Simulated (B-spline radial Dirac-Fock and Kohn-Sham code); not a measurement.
How the binding energies of Pu⁺ add up

System: plutonium as Pu⁺, configuration [Rn] 5f5 6d1 7s1 (not the ground configuration); nuclear rms radius 5.8948 fm (A = 244).

Model: relaxed Dirac-Fock hole states (ΔSCF) with Breit and QED corrections and a finite nucleus. Program: a radial atomic solver. No correlation. Energies are counted from the vacuum level. Subshells whose hole state is unreliable or did not converge are left out.

All terms are in eV, carry their sign (relaxation lowers the binding energy) and add up to the binding energy; ⟨r⟩ is the mean radius of the orbital in the initial state.

```tsv
subshell	−ε (Koopmans)	relaxation	Breit	QED	binding energy	⟨r⟩ (bohr)
K (1s)	122697.8	-107.99	-517.38	-276.68	121795.7	0.013
L1 (2s)	23304.6	-65.28	-64.87	-46.41	?	0.055
L2 (2p1/2)	22463.9	-71.26	-107.41	-4.10	22281.2	0.044
L3 (2p3/2)	18198.1	-64.76	-56.37	-6.15	18070.8	0.055
M1 (3s)	6017.4	-37.77	-12.91	-10.90	5955.8	0.142
M2 (3p1/2)	5635.2	-39.42	-21.80	-1.29	5572.7	0.134
M3 (3p3/2)	4636.9	-35.83	-10.64	-1.66	4588.7	0.152
M4 (3d3/2)	4037.3	-39.63	-9.48	0.75	3988.9	0.131
M5 (3d5/2)	3838.7	-38.46	-6.24	0.26	3794.2	0.137
N1 (4s)	1605.9	-18.47	-2.97	-2.91	1581.5	0.309
N2 (4p1/2)	1431.2	-18.65	-5.14	-0.27	1407.1	0.307
N3 (4p3/2)	1164.8	-16.75	-2.13	-0.38	1145.6	0.343
N4 (4d3/2)	886.5	-17.08	-1.58	0.23	868.0	0.339
N5 (4d5/2)	837.5	-16.53	-0.80	0.11	820.3	0.350
N6 (4f5/2)	470.4	-17.44	-0.01	0.21	453.2	0.337
N7 (4f7/2)	457.6	-17.14	0.34	0.16	441.0	0.343
O1 (5s)	381.7	-8.25	-0.65	-0.72	372.1	0.644
O2 (5p1/2)	310.3	-7.91	-1.10	-0.04	301.3	0.668
O3 (5p3/2)	246.0	-6.91	-0.37	-0.07	238.6	0.744
O4 (5d3/2)	138.0	-6.08	-0.17	0.07	131.9	0.829
O5 (5d5/2)	128.2	-5.78	-0.02	0.04	122.4	0.857
O6,7 (5f)	17.60	-3.12	0.11	0.03	14.61	1.318
P2 (6p1/2)	45.59	-1.95	-0.18	0.00	43.47	1.581
P3 (6p3/2)	34.22	-1.43	-0.04	0.00	32.74	1.815
P4,5 (6d)	10.98	-0.38	0.00	0.01	10.61	2.943
Q1 (7s)	11.43	-0.13	-0.01	-0.02	11.28	3.840
```

Q: Which binding energy belongs in the row of L1 (2s)?

A: 23128.0 eV, the sum of the terms in that row (to rounding).

For the deepest level, K (1s), the Breit terms make up -0.425 % of the binding energy, QED -0.227 % and orbital relaxation -0.089 %.

Values without a named source are computed, but for edge energies of neutral atoms, which are taken from tables.
